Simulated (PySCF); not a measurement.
Intended: C2H5S (SMILES [CH2-]SC), charge -1, singlet, geometry from GFN2-xTB (in this run its highest filled SCF level lies above zero, so its values depend strongly on the basis, on diffuse functions most of all), B3LYP/def2-SV(P) (PySCF).

The PySCF input:
```python
from pyscf import gto, scf, dft

mol = gto.M(
    atom='''
C 
S  1 1.698489
C  2 1.954602 1 117.963346
H  1 1.097452 2 113.791660 3 -64.346829
H  1 1.097452 4 111.141728 2 -130.029744
H  3 1.085294 2 106.799778 1 -180.000000
H  3 1.087410 6 110.600751 2 -118.683268
H  3 1.087410 6 110.600752 7 -122.633464
''',
    basis='def2-sv(p)',
    charge=-1,
    verbose=4,
)

mf = dft.RKS(mol)
mf.func = 'b3lyp'
mf.kernel()
```

The log (banner, timings and long lists left out):

```
PySCF version 2.14.0

[INPUT] verbose = 4
[INPUT] num. atoms = 8
[INPUT] num. electrons = 34
[INPUT] charge = -1
[INPUT] spin (= nelec alpha-beta = 2S) = 0
[INPUT] symmetry False subgroup None
[INPUT] Mole.unit = angstrom
[INPUT] Symbol           X                Y                Z      unit          X                Y                Z       unit  Magmom
[INPUT]  1 C      0.000000000000   0.000000000000   0.000000000000 AA    0.000000000000   0.000000000000   0.000000000000 Bohr   0.0
[INPUT]  2 S      1.698489000000   0.000000000000   0.000000000000 AA    3.209679035586   0.000000000000   0.000000000000 Bohr   0.0
[INPUT]  3 C      2.615014809561   0.000000000000   1.726397815920 AA    4.941661801752   0.000000000000   3.262419054135 Bohr   0.0
[INPUT]  4 H     -0.442725427084  -0.905207047679   0.434735884589 AA   -0.836629805570  -1.710593406140   0.821531758393 Bohr   0.0
[INPUT]  5 H     -0.442725416970   0.905207047711   0.434735894823 AA   -0.836629786458   1.710593406199   0.821531777733 Bohr   0.0
[INPUT]  6 H      3.679773378515   0.000000000000   1.516273433053 AA    6.953763885859   0.000000000000   2.865341518424 Bohr   0.0
[INPUT]  7 H      2.334232755199   0.892968284351   2.279777964816 AA    4.411060618316   1.687465495346   4.308155978320 Bohr   0.0
[INPUT]  8 H      2.334232737150  -0.892968278492   2.279777965111 AA    4.411060584207  -1.687465484275   4.308155978877 Bohr   0.0

nuclear repulsion = 100.32043739898
number of shells = 30
number of NR pGTOs = 104
number of NR cGTOs = 56
basis = def2-sv(p)
ecp = {}

******** <class 'pyscf.dft.rks.RKS'> ********
method = RKS
initial guess = minao
damping factor = 0
level_shift factor = 0
DIIS = <class 'pyscf.scf.diis.CDIIS'>
diis_start_cycle = 1
diis_space = 8
diis_damp = 0
SCF conv_tol = 1e-09
SCF conv_tol_grad = None
SCF max_cycles = 50
direct_scf = True
direct_scf_tol = 1e-13
XC library pyscf.dft.libxc version 7.1.2
    S. Lehtola, C. Steigemann, M. J. T. Oliveira, and M. A. L. Marques,  SoftwareX 7, 1–5 (2018)
XC functionals = LDA,VWN
    P. A. M. Dirac,  Math. Proc. Cambridge Philos. Soc. 26, 376 (1930)
    F. Bloch,  Z. Phys. 57, 545 (1929)
    S. H. Vosko, L. Wilk, and M. Nusair,  Can. J. Phys. 58, 1200 (1980)
radial grids:
    Treutler-Ahlrichs [JCP 102, 346 (1995); DOI:10.1063/1.469408] (M4) radial grids

becke partition: Becke, JCP 88, 2547 (1988); DOI:10.1063/1.454033
pruning grids: <function nwchem_prune>
grids dens level: 3
symmetrized grids: False
atomic radii adjust function: <function treutler_atomic_radii_adjust>
small_rho_cutoff = 0
<class 'pyscf.dft.rks.RKS'> does not have attributes  func
Set gradient conv threshold to 3.16228e-05
Initial guess from minao.
tot grids = 96160
init E= -474.984990575109
  HOMO = -0.243459379503363  LUMO = -0.0535276049954847  gap/eV = 5.16831
cycle= 1 E= -474.89277744628  delta_E= 0.0922  |g|= 0.636  |ddm|= 2.84
  HOMO = 0.206671105814441  LUMO = 0.251833906242745  gap/eV = 1.22894
cycle= 2 E= -474.244937334119  delta_E= 0.648  |g|= 1.39  |ddm|= 16.5
  HOMO = 0.0589020529521471  LUMO = 0.229170416734939  gap/eV = 4.63324
cycle= 3 E= -474.969436330139  delta_E= -0.724  |g|= 0.394  |ddm|= 16.1
  HOMO = 0.0704919516176084  LUMO = 0.211192872378938  gap/eV = 3.82867
cycle= 4 E= -475.018442207567  delta_E= -0.049  |g|= 0.126  |ddm|= 0.946
  HOMO = 0.0828417882215735  LUMO = 0.210685312550858  gap/eV = 3.47880
cycle= 5 E= -475.022217947867  delta_E= -0.00378  |g|= 0.036  |ddm|= 0.252
  HOMO = 0.0824999137891775  LUMO = 0.211737838344414  gap/eV = 3.51674
cycle= 6 E= -475.022616731223  delta_E= -0.000399  |g|= 0.0139  |ddm|= 0.105
  HOMO = 0.081849194878842  LUMO = 0.212313653201216  gap/eV = 3.55012
cycle= 7 E= -475.02267808017  delta_E= -6.13e-05  |g|= 0.00175  |ddm|= 0.0296
  HOMO = 0.0817825898535451  LUMO = 0.212201796363485  gap/eV = 3.54889
cycle= 8 E= -475.022679004806  delta_E= -9.25e-07  |g|= 0.000445  |ddm|= 0.00361
  HOMO = 0.0817814571036619  LUMO = 0.212161499024597  gap/eV = 3.54782
cycle= 9 E= -475.022679070588  delta_E= -6.58e-08  |g|= 6.7e-05  |ddm|= 0.00117
  HOMO = 0.0817735204356698  LUMO = 0.21215991364388  gap/eV = 3.54799
cycle= 10 E= -475.022679072164  delta_E= -1.58e-09  |g|= 1.41e-05  |ddm|= 0.000228
  HOMO = 0.0817717236186288  LUMO = 0.212160008470814  gap/eV = 3.54805
cycle= 11 E= -475.022679072223  delta_E= -5.83e-11  |g|= 2.76e-06  |ddm|= 3.21e-05
  HOMO = 0.0817723088162068  LUMO = 0.212160522132767  gap/eV = 3.54804
Extra cycle  E= -475.02267907222  delta_E= 2.96e-12  |g|= 4.42e-06  |ddm|= 1.17e-05
converged SCF energy = -475.02267907222
```

Task: Diagnose this run.

Result: The functional was set on a name that is no attribute, so the default LDA ran. The run ends without an error, but with the wrong result: -475.02268 Eh against -477.16991 Eh for the correct input (2.15 Eh). Signs: functional in use LDA,VWN in place of b3lyp. Mend: mf.xc.
```diff
 mf = dft.RKS(mol)
-mf.func = 'b3lyp'
+mf.xc = 'b3lyp'
 mf.kernel()
```
